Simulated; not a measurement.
Cm XCI, 6 electrons, occupied as [He] 2s2 2p2. Method: Dirac Kohn-Sham, PBE, spin-unpolarised, spherical densities, finite nucleus; open shells fill j = l - 1/2 first; Fermi nuclear charge, rms radius 5.8153 fm; computed with a radial shooting solver on a logarithmic mesh with Libxc functionals.

Normalised radial functions P(r) = r R(r) (large component), r in bohr:

| r | 2p1/2 | 2p3/2 |
|---|---|---|
| 0.0006898 | 0.1821 | 0.0133 |
| 0.0008291 | 0.2137 | 0.0186 |
| 0.0009966 | 0.2513 | 0.0261 |
| 0.001208 | 0.2982 | 0.0370 |
| 0.001452 | 0.3523 | 0.0517 |
| 0.001745 | 0.4177 | 0.0719 |
| 0.002114 | 0.5007 | 0.1013 |
| 0.002541 | 0.5977 | 0.1401 |
| 0.003055 | 0.7160 | 0.1930 |
| 0.003672 | 0.8600 | 0.2645 |
| 0.004449 | 1.0433 | 0.3653 |
| 0.005348 | 1.2564 | 0.4942 |
| 0.006428 | 1.5116 | 0.6629 |
| 0.007726 | 1.8133 | 0.8802 |
| 0.009362 | 2.1792 | 1.1677 |
| 0.01125 | 2.5759 | 1.5081 |
| 0.01353 | 3.0068 | 1.9133 |
| 0.01626 | 3.4509 | 2.3761 |
| 0.0197 | 3.8911 | 2.8985 |
| 0.02368 | 4.2408 | 3.3978 |
| 0.02846 | 4.4596 | 3.8382 |
| 0.03449 | 4.4827 | 4.1561 |
| 0.04146 | 4.2598 | 4.2458 |
| 0.04983 | 3.7854 | 4.0657 |
| 0.0599 | 3.1006 | 3.6023 |
| 0.07258 | 2.2657 | 2.8738 |
| 0.08724 | 1.4842 | 2.0631 |
| 0.1049 | 0.8410 | 1.2934 |
| 0.126 | 0.4001 | 0.6888 |
| 0.1527 | 0.1471 | 0.2894 |
| 0.1836 | 0.0434 | 0.0989 |

2p1/2: eigenvalue -34477 eV, 0 radial nodes, <r> = 0.0412 bohr, 90 % of the charge inside 0.0699 bohr. 2p3/2 (empty): eigenvalue -29393 eV, 0 radial nodes, <r> = 0.0513 bohr, 90 % of the charge inside 0.0830 bohr.

The calculation behind this took 0.06 s (wall time) on one thread (processor not recorded).
